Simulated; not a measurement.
Calculated with an electronic-structure code (gas phase, PBE0-D4/def2-TZVP geometries, no zero-point term in ΔE). CCSD(T)/CBS adds triple-zeta CCSD(T) − MP2 to the extrapolated MP2 energy (def2 sets, frozen cores). DFT in def2-TZVPP. B3LYP here is the variant with VWN-RPA as its local correlation; programs differ in this. HSE06 is defined as in plane-wave codes. One conformer a species, not always the lowest.

Reaction (ligand exchange at the Si–O bond): `C[SiH2]OC(F)(F)F` + `CN[SiH3]` → `C[SiH2]N(C)[SiH3]` + `OC(F)(F)F`

(1) Is it downhill or uphill in electronic energy at CCSD(T)/CBS, and by how much? (Estimate.)

(2) What do these levels give: HSE06-D4, BLYP, B3LYP, r2SCANh, SCS-MP2/def2-TZVPP, SCS-MP2/def2-QZVPP? (Estimate.)

Largest T1 diagnostic among the species: 0.011.

## Answers

(1) Computed: Uphill: ΔE = +0.37 eV.

(2) The calculation gave: HSE06-D4 0.34, BLYP 0.50, B3LYP 0.49, r2SCANh 0.41, SCS-MP2/def2-TZVPP 0.38, SCS-MP2/def2-QZVPP 0.39 eV.

The D4 term adds −0.09 eV with B3LYP and −0.05 eV with PBE0; it sums over pairs of atoms, weighted by their polarisabilities, and B3LYP, whose exchange is more repulsive, gets the larger term. Leaving LDA and LC-ωPBE aside and taking each functional with its dispersion term where it has one, the values, not all of them listed here, spread over 0.15 eV, from revPBE-D4 to CAM-B3LYP-D4. LDA lies −0.05 eV from PBE without D4. In def2-TZVPP, CCSD(T) changes the Hartree–Fock value by −0.19 eV (the triples alone add −0.03 eV) and MP2 changes it by −0.21 eV.

Wall times of runs on species here (6 to 16 atoms): revPBE-D4/def2-TZVPP single point (4 runs), 1.3 to 6.5 s each on 2 threads, plus one NVIDIA H100 GPU for 2 of the runs; PBE0-D4/def2-TZVP vibrational analysis (3 runs), 60 s to 2.8 min each on 2 threads, plus one NVIDIA H100 GPU for one of the runs. The processor was AMD EPYC 7R13 (where recorded). Some hosts and some GPUs were shared, and the program was a development build.
